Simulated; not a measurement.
Reaction (isomerisation): `FCc1ccccc1` → `Cc1ccc(F)cc1`

Isolated molecules relaxed with PBE0-D4/def2-TZVP; ΔE leaves out vibrations. CCSD(T)/CBS is the MP2 limit (def2-TZVPP, def2-QZVPP) plus CCSD(T) − MP2 in def2-TZVPP, frozen cores. Functionals use def2-TZVPP. Each species was taken in one conformer, which may not be the lowest.

Q: Is it downhill or uphill in electronic energy at CCSD(T)/CBS, and by how much? (Estimate.)

A: the program gave: Downhill: ΔE = -13.7 kJ/mol.

Q: What do these levels give: LDA (SPW92), ωB97X-V, PBE-QIDH, r2SCAN, CCSD/def2-TZVPP, SCS-MP2/def2-QZVPP? (Estimate.)

A: The calculation gave: LDA (SPW92) -27.3, ωB97X-V -16.8, PBE-QIDH -17.6, r2SCAN -21.9, CCSD/def2-TZVPP -13.4, SCS-MP2/def2-QZVPP -12.7 kJ/mol.

Largest T1 diagnostic among the species: 0.011.

From BLYP to BHLYP (50 % exact exchange), in def2-TZVPP and without D4, ΔE moves by +4.9 kJ/mol. In def2-TZVPP, CCSD(T) changes the Hartree–Fock value by −6.4 kJ/mol (the triples alone add −1.3 kJ/mol) and MP2 changes it by −7.2 kJ/mol.

Wall times of runs on species here: PBE0-D4/def2-TZVP vibrational analysis (2 runs), 2.2 to 10 min each. They ran on 2 to 4 threads of AMD EPYC 7R13 or Arm Neoverse V1, plus one NVIDIA H100 GPU for one of the runs. Shared hosts and GPUs; development build.
